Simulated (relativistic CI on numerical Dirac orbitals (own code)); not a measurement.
## At XXXVI: q coefficients and field-shift factors

Calculated at this level of theory: Dirac-Coulomb-Breit CI, separate exchange-only KLI orbitals for each configuration, derivatives by finite differences, unscaled Slater integrals, QED left out (own radial code, finite nucleus).

Configurations in the expansion (outside the closed core [Ar] 3d10 4p6 4d10): 4s2 4f4, 4s2 4f3 5s, 4s2 4f3 5p, 4s2 4f2 5s2, 4s2 4f2 5s 5p, 4s 4f3 5s2, 4f4 5s2. Levels of other configurations are missing.

With x = (α/α₀)² − 1 an excitation energy changes as ω = ω₀ + qx; K = 2q/ω₀ is the relative enhancement. Terms are leading LS components, so labels can repeat. The field-shift factor is F = δν/δ⟨r²⟩ for the transition from the lowest level.

Lowest level 4s2 4f4 5I_4.

```tsv
Level	ω₀ (cm⁻¹)	q (cm⁻¹)	K	F (GHz/fm²)
4s2 4f4 5I_5	45259.1	56990	2.52	3.91
4s2 4f4 3F_2	47001.9	-9185	-0.391	0.162
4s2 4f4 5I_6	72433.5	70730	1.95	5.12
4s2 4f4 3G_4	78027.9	42330	1.09	3.56
4s2 4f4 5F_1	81989.5	52490	1.28	4.17
4s2 4f4 3K_7	85533.9	62720	1.47	4.89
4s2 4f4 5F_3	93178.6	52730	1.13	4.37
4s2 4f4 3K_8	93725.9	55280	1.18	4.62
4s2 4f4 5G_2	97161.1	51140	1.05	4.34
4s2 4f4 5G_3	101599.4	52440	1.03	4.47
4s2 4f4 5S_2	105457.0	60920	1.16	5.02
4s2 4f4 3G_5	118989.0	64620	1.09	5.46
4s2 4f4 3K_6	121584.4	99700	1.64	7.49
```

At this charge energies of transitions that change n are usually good to better than 1 %, and those within a shell (Δn = 0) to a few per cent. Terms inside the open d or f shell come out 10 to 20 % too wide with unscaled integrals.
